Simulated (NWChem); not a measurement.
System: AlH5O2; SMILES of its parts O.[OH][AlH2]

```xyz
8

Al     0.7420     0.1174     0.0415
H      1.5743    -0.2589    -1.2685
H      1.4637     0.4514     1.4210
O     -0.8495     0.8293    -0.2226
H     -1.1522     1.6847     0.0835
O     -0.3664    -1.5414     0.2601
H     -1.1649    -0.9849     0.0947
H     -0.3033    -2.1818    -0.4605
```
Atoms are numbered in this order, from 1.

Program: NWChem. Structure relaxed at the PBE0/def2-SVP level. Atomic charges in e: unrestrained fits to the electrostatic potential beside Mulliken populations; buried atoms are poorly determined by the fit.

Task: What does the run give for B3LYP/def2-SVP? Quantities: ESP Al1; Mulliken Al1; ESP O4; Mulliken O4; ESP O6; Mulliken O6; relative RMS misfit of the potential (%).

Result: 
| Quantity | Value |
|---|---|
| ESP Al1 | 0.85 |
| Mulliken Al1 | 0.63 |
| ESP O4 | -0.83 |
| Mulliken O4 | -0.52 |
| ESP O6 | -0.61 |
| Mulliken O6 | -0.22 |
| relative RMS misfit of the potential (%) | 22 |
